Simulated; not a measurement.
Values are calculated unless marked as measured or tabulated.
Removal energies from the curium ion Cm9+, [Rn] 5f1, by Delta-SCF beside the eigenvalue of the level emptied. Code: a radial shooting solver on a logarithmic mesh with Libxc functionals. Model: scalar-relativistic Kohn-Sham, PBE, spin-polarised, spherical densities, finite nucleus; Fermi nuclear charge, rms radius of each element as measured or else 0.836 A^(1/3) + 0.57 fm. Open shells are filled with parallel spins first.

| removed from | final configuration | Delta-SCF (eV) | -eigenvalue (eV) |
|---|---|---|---|
| 6p | [Hg] 5f1 6p5 | 149.93 | 142.48 |
| 5f | [Rn] | 150.77 | 140.30 |
| 6s | [Xe] 4f14 5d10 5f1 6s1 6p6 | 189.42 | 180.94 |
| 5d | [Xe] 4f14 5d9 5f1 6s2 6p6 | 274.89 | 262.87 |

Time and hardware: 5 timed runs behind this needed 0.31 to 0.33 s of wall time each (median 0.33 s), on one thread (processor not recorded).
